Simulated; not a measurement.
Input (r2SCAN/def2-TZVPD):

Input:
```yaml
crystal:
  periodic: [false, false, false]
  atoms:
    - {symbol: In, position_ang: [0.31311130, -0.00154110, 0.37595852]}
    - {symbol: Cl, position_ang: [1.11286356, 0.35742091, -1.84301345]}
    - {symbol: Cl, position_ang: [-2.01536082, -0.35297892, 0.75936830]}
basis:
  gaussian:
    orbitals: def2-TZVPD
hamiltonian:
  xc: {name: r2SCAN}
total_charge: -1
```

End of the output:

```
WARN dft: RAYON_NUM_THREADS=1 ignored (pool sized by the plan → 1); use --threads N
Functional definition: r2SCAN
integrals: 0.08 GiB planned
991 factors; their error is unknown
mean field: 0.50 GiB planned
mean field evaluation 1: about -30225.0610 eV, gradient 1.6e1 eV
mean field evaluation 2: about -30224.6660 eV, gradient 2.0e1 eV
mean field evaluation 4: about -30225.5045 eV, gradient 4.6e-1 eV
mean field evaluation 8: about -30225.4952 eV, gradient 7.2e-2 eV
mean field evaluation 16: about -30225.4952 eV, gradient 5.5e-5 eV
mean field -30225.49522020 eV, -1110.7664617657 hartree, gradient 5.5e-5 eV, S^2 0.000000; 0 other end points of the search recorded, 0 dependent functions left out
reference -30225.49523642 eV, -1110.7664623618 hartree; 28, 28 occupied and 120, 120 virtual orbitals, 991 factors
Total energy: -30225.49523642 eV, -1110.7664623618 hartree
```
